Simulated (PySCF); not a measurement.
PySCF input for C4H8BN, SMILES B1(C)[C@@H](N=C1)C, PBE/def2-TZVP. Coordinates come from a PBE0-D3(BJ)/def2-SVP optimisation. The structure was generated by enumeration; whether it is a known compound was not checked.

```python
import numpy as np
from pyscf import gto, scf, dft, lo
from pyscf.data import radii
from pyscf.prop.polarizability import rks as pol

mol = gto.M(
    atom='''
    C     1.96901349   -0.48463077   -0.48995842
    B     0.77056260    0.01795993    0.37919314
    C     0.30806693    1.41995815    0.78944180
    N    -0.83161384    1.11044360    0.24039544
    C    -0.76939053   -0.38421748    0.36383619
    C    -1.41601662   -1.16290070   -0.75621337
    H     1.68038086   -0.43503224   -1.55500816
    H     2.89127220    0.10033068   -0.36433997
    H     2.18514324   -1.54547894   -0.28306501
    H     0.61002706    2.45642607    0.98188667
    H    -1.19065184   -0.65160760    1.34246555
    H    -1.27753369   -2.24353243   -0.59954742
    H    -0.98178083   -0.90819010   -1.73506053
    H    -2.49841286   -0.96507569   -0.80870222
    ''',
    basis='def2-TZVP',
    charge=0,
    spin=0,
    max_memory=1600,
    verbose=4,
)
mf = dft.RKS(mol, xc='pbe').density_fit(auxbasis='def2-universal-jkfit')
mf.grids.level = 3
mf.conv_tol = 1e-10
mf.max_cycle = 100
mf.kernel()
mf.analyze()

# [left out here: the lines that compute and print the populations, bond orders and multipoles]
```

Log of the run:

```
PySCF version 2.14.0

[INPUT] verbose = 4
[INPUT] num. atoms = 14
[INPUT] num. electrons = 44
[INPUT] charge = 0
[INPUT] spin (= nelec alpha-beta = 2S) = 0
[INPUT] symmetry False subgroup None
[INPUT] Mole.unit = angstrom
[INPUT] Symbol           X                Y                Z      unit          X                Y                Z       unit  Magmom
[INPUT]  1 C      1.969013490000  -0.484630770000  -0.489958420000 AA    3.720896231674  -0.915819426837  -0.925887226225 Bohr   0.0
[INPUT]  2 B      0.770562600000   0.017959930000   0.379193140000 AA    1.456152275833   0.033939348916   0.716571182914 Bohr   0.0
[INPUT]  3 C      0.308066930000   1.419958150000   0.789441800000 AA    0.582162125736   2.683332011844   1.491828793284 Bohr   0.0
[INPUT]  4 N     -0.831613840000   1.110443600000   0.240395440000 AA   -1.571522398998   2.098434280776   0.454281543194 Bohr   0.0
[INPUT]  5 C     -0.769390530000  -0.384217480000   0.363836190000 AA   -1.453937384534  -0.726065809471   0.687550753305 Bohr   0.0
[INPUT]  6 C     -1.416016620000  -1.162900700000  -0.756213370000 AA   -2.675883599632  -2.197563833065  -1.429036161034 Bohr   0.0
[INPUT]  7 H      1.680380860000  -0.435032240000  -1.555008160000 AA    3.175459610361  -0.822091788956  -2.938539543864 Bohr   0.0
[INPUT]  8 H      2.891272200000   0.100330680000  -0.364339970000 AA    5.463712609569   0.189597507091  -0.688502759532 Bohr   0.0
[INPUT]  9 H      2.185143240000  -1.545478940000  -0.283065010000 AA    4.129322266545  -2.920531927883  -0.534915344347 Bohr   0.0
[INPUT] 10 H      0.610027060000   2.456426070000   0.981886670000 AA    1.152784071974   4.641972517542   1.855496891661 Bohr   0.0
[INPUT] 11 H     -1.190651840000  -0.651607600000   1.342465550000 AA   -2.250005887309  -1.231359904685   2.536892221164 Bohr   0.0
[INPUT] 12 H     -1.277533690000  -2.243532430000  -0.599547420000 AA   -2.414188789005  -4.239661844280  -1.132980422490 Bohr   0.0
[INPUT] 13 H     -0.981780830000  -0.908190100000  -1.735060530000 AA   -1.855296883048  -1.716230558041  -3.278789211243 Bohr   0.0
[INPUT] 14 H     -2.498412860000  -0.965075690000  -0.808702220000 AA   -4.721316051491  -1.823728743576  -1.528225712128 Bohr   0.0

nuclear repulsion = 209.013283064019
number of shells = 98
number of NR pGTOs = 340
number of NR cGTOs = 234
basis = def2-TZVP
ecp = {}


[settings echo left out]
init E= -236.928667725838
  HOMO = -0.282673537756343  LUMO = -0.137187814865461  gap/eV = 3.95887
cycle= 1 E= -236.454700516459  delta_E= 0.474  |g|= 0.596  |ddm|= 2.77
  HOMO = -0.135122983044441  LUMO = -0.0315253894135399  gap/eV = 2.81903
cycle= 2 E= -236.326837720725  delta_E= 0.128  |g|= 0.901  |ddm|= 1.69
  HOMO = -0.196841594040784  LUMO = -0.0760070615140158  gap/eV = 3.28808
cycle= 3 E= -236.546799441618  delta_E= -0.22  |g|= 0.139  |ddm|= 1.06
  HOMO = -0.209771940525629  LUMO = -0.0882644247242386  gap/eV = 3.30639
cycle= 4 E= -236.549680339285  delta_E= -0.00288  |g|= 0.0907  |ddm|= 0.232
  HOMO = -0.204257143123165  LUMO = -0.0822944010948312  gap/eV = 3.31878
cycle= 5 E= -236.551171143719  delta_E= -0.00149  |g|= 0.0428  |ddm|= 0.103
  HOMO = -0.205099788045269  LUMO = -0.0821900335594261  gap/eV = 3.34454
cycle= 6 E= -236.551595843765  delta_E= -0.000425  |g|= 0.00802  |ddm|= 0.0342
  HOMO = -0.204854167618723  LUMO = -0.0823323949868335  gap/eV = 3.33399
cycle= 7 E= -236.55161184153  delta_E= -1.6e-05  |g|= 0.00146  |ddm|= 0.00749
  HOMO = -0.204822697937098  LUMO = -0.0822935115531518  gap/eV = 3.33419
cycle= 8 E= -236.551612441287  delta_E= -6e-07  |g|= 0.000258  |ddm|= 0.00203
  HOMO = -0.204835820347846  LUMO = -0.082311857241411  gap/eV = 3.33405
cycle= 9 E= -236.551612457355  delta_E= -1.61e-08  |g|= 9.11e-05  |ddm|= 0.000345
  HOMO = -0.204829699122843  LUMO = -0.0823041650198952  gap/eV = 3.33409
cycle= 10 E= -236.551612459368  delta_E= -2.01e-09  |g|= 2.82e-05  |ddm|= 0.000105
  HOMO = -0.204833378394701  LUMO = -0.0823075600532466  gap/eV = 3.33410
cycle= 11 E= -236.551612459576  delta_E= -2.07e-10  |g|= 5.49e-06  |ddm|= 4.11e-05
  HOMO = -0.204832626496465  LUMO = -0.0823068800551372  gap/eV = 3.33410
cycle= 12 E= -236.551612459583  delta_E= -6.88e-12  |g|= 2.59e-06  |ddm|= 9.7e-06
  HOMO = -0.204832885931117  LUMO = -0.0823071003794134  gap/eV = 3.33410
Extra cycle  E= -236.55161245958  delta_E= 2.39e-12  |g|= 4.35e-06  |ddm|= 5.4e-06
converged SCF energy = -236.55161245958
**** SCF Summaries ****
Total Energy =                        -236.551612459580213
Nuclear Repulsion Energy =             209.013283064019390
One-electron Energy =                 -731.812920186881115
Two-electron Energy =                  286.248024663281512
Two-electron Coulomb Energy =          321.565754772041032
DFT Exchange-Correlation Energy =      -35.317730108759513
HOMO-LUMO gap [eV] =                     3.334096448051135
**** MO energy ****
MO #1   energy= -14.0116058280704  occ= 2
MO #2   energy= -9.91206409529725  occ= 2
[...]
pop of  2 C 4dz^2         0.00016
pop of  2 C 4dxz          0.00009
pop of  2 C 4dx2-y2       0.00041
pop of  2 C 4f-3          0.00020
pop of  2 C 4f-2          0.00026
pop of  2 C 4f-1          0.00051
pop of  2 C 4f+0          0.00064
pop of  2 C 4f+1          0.00017
pop of  2 C 4f+2          0.00031
pop of  2 C 4f+3          0.00059
pop of  3 N 1s            1.99989
pop of  3 N 2s            1.50895
pop of  3 N 3s            0.00991
pop of  3 N 4s            0.00050
pop of  3 N 5s            0.00003
pop of  3 N 2px           1.25765
pop of  3 N 2py           1.18867
pop of  3 N 2pz           1.16882
pop of  3 N 3px           0.00466
pop of  3 N 3py           0.00635
pop of  3 N 3pz           0.00275
pop of  3 N 4px           0.00042
pop of  3 N 4py           0.00026
pop of  3 N 4pz           0.00033
pop of  3 N 3dxy          0.00202
pop of  3 N 3dyz          0.00081
pop of  3 N 3dz^2         0.00306
pop of  3 N 3dxz          0.00416
pop of  3 N 3dx2-y2       0.00323
pop of  3 N 4dxy          0.00008
pop of  3 N 4dyz          0.00006
pop of  3 N 4dz^2         0.00031
pop of  3 N 4dxz          0.00020
pop of  3 N 4dx2-y2       0.00007
pop of  3 N 4f-3          0.00017
pop of  3 N 4f-2          0.00010
pop of  3 N 4f-1          0.00011
pop of  3 N 4f+0          0.00017
pop of  3 N 4f+1          0.00012
pop of  3 N 4f+2          0.00011
pop of  3 N 4f+3          0.00005
pop of  4 C 1s            1.99986
pop of  4 C 2s            0.99836
pop of  4 C 3s            0.00322
pop of  4 C 4s            0.00094
pop of  4 C 5s            0.00008
pop of  4 C 2px           1.13992
pop of  4 C 2py           0.85512
pop of  4 C 2pz           1.06641
pop of  4 C 3px           0.00160
pop of  4 C 3py           0.00360
pop of  4 C 3pz           0.00213
pop of  4 C 4px           0.00023
pop of  4 C 4py           0.00062
pop of  4 C 4pz           0.00056
pop of  4 C 3dxy          0.00231
pop of  4 C 3dyz          0.00169
pop of  4 C 3dz^2         0.00143
pop of  4 C 3dxz          0.00053
pop of  4 C 3dx2-y2       0.00113
pop of  4 C 4dxy          0.00031
pop of  4 C 4dyz          0.00018
pop of  4 C 4dz^2         0.00035
pop of  4 C 4dxz          0.00026
pop of  4 C 4dx2-y2       0.00027
pop of  4 C 4f-3          0.00018
pop of  4 C 4f-2          0.00023
pop of  4 C 4f-1          0.00056
pop of  4 C 4f+0          0.00009
pop of  4 C 4f+1          0.00058
pop of  4 C 4f+2          0.00006
pop of  4 C 4f+3          0.00025
pop of  5 C 1s            1.99985
pop of  5 C 2s            1.03093
pop of  5 C 3s            0.00232
pop of  5 C 4s            0.00104
pop of  5 C 5s            0.00005
pop of  5 C 2px           1.11784
pop of  5 C 2py           1.10574
pop of  5 C 2pz           1.07929
pop of  5 C 3px           0.00203
pop of  5 C 3py           0.00346
pop of  5 C 3pz           0.00236
pop of  5 C 4px           0.00042
pop of  5 C 4py           0.00052
pop of  5 C 4pz           0.00037
pop of  5 C 3dxy          0.00044
pop of  5 C 3dyz          0.00065
pop of  5 C 3dz^2         0.00079
pop of  5 C 3dxz          0.00071
pop of  5 C 3dx2-y2       0.00105
pop of  5 C 4dxy          0.00006
pop of  5 C 4dyz          0.00004
pop of  5 C 4dz^2         0.00041
pop of  5 C 4dxz          0.00009
pop of  5 C 4dx2-y2       0.00031
pop of  5 C 4f-3          0.00043
pop of  5 C 4f-2          0.00003
pop of  5 C 4f-1          0.00042
pop of  5 C 4f+0          0.00012
pop of  5 C 4f+1          0.00061
pop of  5 C 4f+2          0.00011
pop of  5 C 4f+3          0.00033
pop of  6 H 1s            0.85001
pop of  6 H 2s            0.00390
pop of  6 H 3s            0.00238
pop of  6 H 2px           0.00012
pop of  6 H 2py           0.00008
pop of  6 H 2pz           0.00053
pop of  7 H 1s            0.86633
pop of  7 H 2s            0.00405
pop of  7 H 3s            0.00235
pop of  7 H 2px           0.00039
pop of  7 H 2py           0.00017
pop of  7 H 2pz           0.00007
pop of  8 H 1s            0.85700
pop of  8 H 2s            0.00398
pop of  8 H 3s            0.00235
pop of  8 H 2px           0.00007
pop of  8 H 2py           0.00050
pop of  8 H 2pz           0.00009
pop of  9 H 1s            0.86109
pop of  9 H 2s            0.00560
pop of  9 H 3s            0.00304
pop of  9 H 2px           0.00012
pop of  9 H 2py           0.00091
pop of  9 H 2pz           0.00011
pop of  10 H 1s           0.86649
pop of  10 H 2s           0.00446
pop of  10 H 3s           0.00261
pop of  10 H 2px          0.00032
pop of  10 H 2py          0.00029
pop of  10 H 2pz          0.00057
pop of  11 H 1s           0.87215
pop of  11 H 2s           0.00350
pop of  11 H 3s           0.00233
pop of  11 H 2px          0.00006
pop of  11 H 2py          0.00060
pop of  11 H 2pz          0.00006
pop of  12 H 1s           0.88086
pop of  12 H 2s           0.00368
pop of  12 H 3s           0.00234
pop of  12 H 2px          0.00010
pop of  12 H 2py          0.00009
pop of  12 H 2pz          0.00050
pop of  13 H 1s           0.87187
pop of  13 H 2s           0.00410
pop of  13 H 3s           0.00244
pop of  13 H 2px          0.00054
pop of  13 H 2py          0.00008
pop of  13 H 2pz          0.00008
 [note: PySCF takes these on meta-Lowdin orbitals]
 ** Mulliken atomic charges  **
charge of    0C =     -0.46046
charge of    1B =      0.11017
charge of    2C =     -0.06450
charge of    3N =     -0.16401
charge of    4C =     -0.08303
charge of    5C =     -0.35281
charge of    6H =      0.14299
charge of    7H =      0.12664
charge of    8H =      0.13600
charge of    9H =      0.12913
charge of   10H =      0.12527
charge of   11H =      0.12129
charge of   12H =      0.11243
charge of   13H =      0.12090
Dipole moment(X, Y, Z, Debye):  0.92653, -0.65025,  0.30558
Mulliken charges [-0.4052 -0.1057  0.034  -0.1515 -0.0176 -0.3405  0.1379  0.1303  0.1334
  0.1247  0.1102  0.1149  0.1125  0.1228] spin [0. 0. 0. 0. 0. 0. 0. 0. 0. 0. 0. 0. 0. 0.]
lowdin charges [-0.2571 -0.5434 -0.0808  0.248  -0.217  -0.2891  0.1622  0.144   0.1546
  0.1312  0.1613  0.1313  0.1273  0.1275] spin [0. 0. 0. 0. 0. 0. 0. 0. 0. 0. 0. 0. 0. 0.]
meta_lowdin charges [-0.4605  0.1102 -0.0645 -0.164  -0.083  -0.3528  0.143   0.1266  0.136
  0.1291  0.1253  0.1213  0.1124  0.1209] spin [0. 0. 0. 0. 0. 0. 0. 0. 0. 0. 0. 0. 0. 0.]
IAO charges [-0.5803  0.2014 -0.0999 -0.2016 -0.1356 -0.4343  0.1722  0.1565  0.1656
  0.1585  0.1555  0.1501  0.141   0.1508] spin [0. 0. 0. 0. 0. 0. 0. 0. 0. 0. 0. 0. 0. 0.]
bond order C1-B2: Mayer 1.024, Wiberg (Lowdin) 1.331
bond order C1-C3: Mayer -0.008, Wiberg (Lowdin) 0.116
bond order B2-C3: Mayer 1.079, Wiberg (Lowdin) 1.273
bond order B2-N4: Mayer 0.409, Wiberg (Lowdin) 0.685
bond order C3-N4: Mayer 1.645, Wiberg (Lowdin) 2.004
bond order B2-C5: Mayer 0.967, Wiberg (Lowdin) 1.087
bond order C3-C5: Mayer 0.049, Wiberg (Lowdin) 0.387
bond order N4-C5: Mayer 0.866, Wiberg (Lowdin) 1.151
bond order B2-C6: Mayer 0.015, Wiberg (Lowdin) 0.154
bond order N4-C6: Mayer -0.001, Wiberg (Lowdin) 0.108
bond order C5-C6: Mayer 0.976, Wiberg (Lowdin) 1.272
bond order C1-H7: Mayer 0.926, Wiberg (Lowdin) 0.836
bond order B2-H7: Mayer 0.035, Wiberg (Lowdin) 0.139
bond order C1-H8: Mayer 0.954, Wiberg (Lowdin) 0.866
bond order B2-H8: Mayer 0.008, Wiberg (Lowdin) 0.119
bond order C1-H9: Mayer 0.940, Wiberg (Lowdin) 0.850
bond order B2-H9: Mayer 0.022, Wiberg (Lowdin) 0.130
bond order C3-H10: Mayer 0.927, Wiberg (Lowdin) 0.867
bond order C5-H11: Mayer 0.922, Wiberg (Lowdin) 0.784
bond order C6-H12: Mayer 0.966, Wiberg (Lowdin) 0.893
bond order C6-H13: Mayer 0.966, Wiberg (Lowdin) 0.894
bond order C6-H14: Mayer 0.962, Wiberg (Lowdin) 0.896
dipole / D [ 0.9265 -0.6502  0.3056] traceless quadrupole (Buckingham) / D A [[-1.4561  4.0719 -0.8082]
 [ 4.0719  1.0226  1.4288]
 [-0.8082  1.4288  0.4335]]
ESP charges [-0.5042  0.0527 -0.0538 -0.3356  0.4202 -0.6808  0.1668  0.1416  0.1259
  0.1484  0.0074  0.1495  0.1963  0.1655]
Isotropic polarizability 68.2654185388
Polarizability anisotropy 17.6613588144
```

Self-consistency was reached.

Cost: roughly 100 core-seconds.
